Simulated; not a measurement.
Results of a calculation; reference values are marked as such.
Np5+, configuration [Rn] 5f2. Level of theory: scalar-relativistic Kohn-Sham, LDA (Slater exchange, VWN5 correlation), spin-polarised, spherical densities, finite nucleus; open shells are filled with parallel spins first (spin-orbit coupling, left out, can overturn this in heavy ions); Fermi nuclear charge, rms radius 5.7436 fm (a radial shooting solver on a logarithmic mesh with Libxc functionals).

Normalised radial functions P(r) = r R(r), r in bohr:

| r | 6s up | 5f up |
|---|---|---|
| 0.0005414 | 0.0487 | 0.0000 |
| 0.0006253 | 0.0537 | 0.0000 |
| 0.0007221 | 0.0591 | 0.0000 |
| 0.0008406 | 0.0652 | 0.0000 |
| 0.0009709 | 0.0714 | 0.0000 |
| 0.001121 | 0.0780 | 0.0000 |
| 0.001295 | 0.0850 | 0.0000 |
| 0.001495 | 0.0922 | 0.0000 |
| 0.001727 | 0.0997 | 0.0000 |
| 0.002011 | 0.1077 | 0.0000 |
| 0.002322 | 0.1151 | 0.0000 |
| 0.002682 | 0.1222 | 0.0000 |
| 0.003097 | 0.1287 | 0.0000 |
| 0.003577 | 0.1341 | 0.0000 |
| 0.004131 | 0.1381 | 0.0000 |
| 0.004809 | 0.1401 | 0.0000 |
| 0.005553 | 0.1392 | 0.0000 |
| 0.006414 | 0.1349 | 0.0000 |
| 0.007407 | 0.1263 | 0.0000 |
| 0.008554 | 0.1128 | 0.0001 |
| 0.009879 | 0.0934 | 0.0001 |
| 0.0115 | 0.0663 | 0.0002 |
| 0.01328 | 0.0339 | 0.0004 |
| 0.01534 | -0.0044 | 0.0007 |
| 0.01772 | -0.0474 | 0.0011 |
| 0.02046 | -0.0929 | 0.0018 |
| 0.02382 | -0.1396 | 0.0030 |
| 0.02751 | -0.1774 | 0.0049 |
| 0.03177 | -0.2028 | 0.0078 |
| 0.03669 | -0.2090 | 0.0124 |
| 0.04237 | -0.1900 | 0.0194 |
| 0.04893 | -0.1419 | 0.0298 |
| 0.05696 | -0.0598 | 0.0461 |
| 0.06579 | 0.0405 | 0.0681 |
| 0.07598 | 0.1477 | 0.0984 |
| 0.08774 | 0.2399 | 0.1386 |
| 0.1013 | 0.2910 | 0.1894 |
| 0.117 | 0.2776 | 0.2503 |
| 0.1362 | 0.1810 | 0.3224 |
| 0.1573 | 0.0213 | 0.3917 |
| 0.1817 | -0.1689 | 0.4522 |
| 0.2099 | -0.3328 | 0.4912 |
| 0.2424 | -0.4084 | 0.4945 |
| 0.2821 | -0.3441 | 0.4453 |
| 0.3258 | -0.1447 | 0.3406 |
| 0.3763 | 0.1387 | 0.1793 |
| 0.4346 | 0.4141 | -0.0292 |
| 0.5019 | 0.5779 | -0.2660 |
| 0.5796 | 0.5539 | -0.5051 |
| 0.6748 | 0.3085 | -0.7277 |
| 0.7793 | -0.0737 | -0.8834 |
| 0.9 | -0.4930 | -0.9686 |
| 1.039 | -0.8351 | -0.9786 |
| 1.2 | -1.0196 | -0.9206 |
| 1.386 | -1.0243 | -0.8102 |
| 1.614 | -0.8716 | -0.6590 |
| 1.864 | -0.6482 | -0.5045 |
| 2.153 | -0.4195 | -0.3578 |
| 2.486 | -0.2346 | -0.2325 |
| 2.871 | -0.1117 | -0.1365 |
| 3.316 | -0.0445 | -0.0712 |
| 3.86 | -0.0136 | -0.0308 |
| 4.458 | -0.0035 | -0.0118 |
| 5.148 | -0.0007 | -0.0038 |

6s up: eigenvalue -102.75 eV, 5 radial nodes at r = 0.0151, 0.0622, 0.160, 0.352, 0.760 bohr, <r> = 1.38 bohr, 90 % of the charge inside 1.95 bohr. 5f up: eigenvalue -58.077 eV, 1 radial node at r = 0.427 bohr, <r> = 1.21 bohr, 90 % of the charge inside 1.87 bohr.

The run behind this took 0.32 s on one thread (processor not recorded).
